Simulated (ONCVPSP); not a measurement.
## In: ONCV pseudisation with PBEsol, scalar-relativistic reference atom.

```
Element                 : In
Generator               : ONCVPSP 4.0.1
Type                    : optimised norm-conserving Vanderbilt (ONCV)
Functional              : PBEsol
Relativity              : scalar-relativistic
Frozen core             : [Kr]
Valence charge          : 13
Reference configuration : 4d10 5s2 (charge +1)
Partial waves           : 5s: rc 2.26 bohr, ncon 4, nbas 7, qcut 2.9 1/bohr, 3 projectors, debl 1 Ha; p scattering state at 0.2 Ha: rc 2.44 bohr, ncon 4, nbas 8, qcut 4 1/bohr, 1 projector; 4d: rc 1.54 bohr, ncon 4, nbas 9, qcut 13.3 1/bohr, local
Local potential         : the d channel
Core correction         : Teter function fitted to the true core (icmod 2), fcfact 0.2
```

In the p channel the program set the typed energies aside and used 0.050 Ha.

All-electron outer shells of the reference configuration (PBEsol, scalar-relativistic, ld1.x):

```
shell  level (eV)  outermost node (bohr)  outermost maximum (bohr)
   4p      -85.52                   0.42                      0.82
   4d      -26.07                   0.40                      0.94
   5s      -14.98                   1.02                      2.11
```

**Question.** Estimate the cutoffs (Ha) at which the residual kinetic energy of the hardest occupied pseudo-wave falls to 1 and 0.1 mHa per electron.

**Answer.** 43 Ha and 52 Ha.

**Question.** Does the potential have ghost states?

**Answer.** Ghosts flagged at negative energy: s at -57.8 eV, p at -65.1 eV; no localised positive-energy state flagged. A true bound ghost makes a file unfit for plane-wave use.

**Question.** Which valence shell sets the plane-wave cutoff?

**Answer.** 4d: 43 Ha for 1 mHa per electron, against 9 Ha for 5s.

**Question.** Tests: 4d10 5s2 5p1; 4d10 5s1; 4d10 5s0; 4d10 5s0 5p3. Which has the largest error in its energy relative to the reference configuration, and how large is it?

**Answer.** 4d10 5s0, with -36 meV (all-electron minus pseudo) on +47.55 eV.

The ONCVPSP run behind this needed 2.7 s of wall time on one thread (processor not recorded).
